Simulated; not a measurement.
The cation of C2H8InNO (`C[O][In]([CH3])[NH2]`) at the neutral geometry.

```yaml
crystal:
  periodic: [false, false, false]
  atoms:
    - {symbol: C, position_ang: [-2.065536, 0.941015, 0.711063]}
    - {symbol: O, position_ang: [-1.267115, -0.203357, 0.770379]}
    - {symbol: In, position_ang: [0.508869, -0.302668, -0.139335]}
    - {symbol: C, position_ang: [1.572468, -2.137629, 0.002527]}
    - {symbol: N, position_ang: [0.832542, 1.396540, -1.176283]}
    - {symbol: H, position_ang: [-2.316392, 1.238717, -0.318510]}
    - {symbol: H, position_ang: [-1.601949, 1.812560, 1.199567]}
    - {symbol: H, position_ang: [-3.011942, 0.748479, 1.231266]}
    - {symbol: H, position_ang: [0.973961, -2.849781, 0.568820]}
    - {symbol: H, position_ang: [2.525855, -1.983083, 0.507760]}
    - {symbol: H, position_ang: [1.764945, -2.535338, -0.994009]}
    - {symbol: H, position_ang: [1.767078, 1.652860, -1.454285]}
    - {symbol: H, position_ang: [0.317217, 2.221675, -0.908959]}
basis:
  gaussian: {orbitals: def2-TZVPP}
total_charge: 1
magnetization: {spin_polarized: true, initial_magnetization: 1}
hamiltonian: {xc: {name: B3LYP}, dispersion: d4}
```

```sh
$ dft run in.yaml --threads 2 --pin off --events-out ev --progress --plain --max-ram 32768MiB --backend cuda --devices 0, --max-vram 18GiB
```

Shortened log:

```
Functional definition: B3LYP
1603 factors; their error is unknown
mean field evaluation 1: about -10880.3206 eV, gradient 8.7e1 eV
mean field evaluation 2: about -10687.2803 eV, gradient 1.8e2 eV
mean field evaluation 4: about -10906.0653 eV, gradient 3.5e1 eV
mean field evaluation 8: about -10911.3760 eV, gradient 4.1e0 eV
mean field evaluation 16: about -10911.4788 eV, gradient 1.7e-1 eV
mean field evaluation 32: about -10911.5058 eV, gradient 3.7e-5 eV
mean field -10911.50584627 eV, -400.9904437661 hartree, gradient 1.4e-5 eV, S^2 0.771567; 4 other end points of the search recorded, 0 dependent functions left out
reference -10911.50614386 eV, -400.9904547024 hartree; 28, 27 occupied and 258, 259 virtual orbitals, 1603 factors
Total energy: -10911.83262107 eV, -401.0024525185 hartree
```

Hardware: 2 threads of an AMD EPYC 7R13 on a shared host and a share of an NVIDIA H100 80 GB. Wall time 18 s, peak host memory 0.91 GiB.
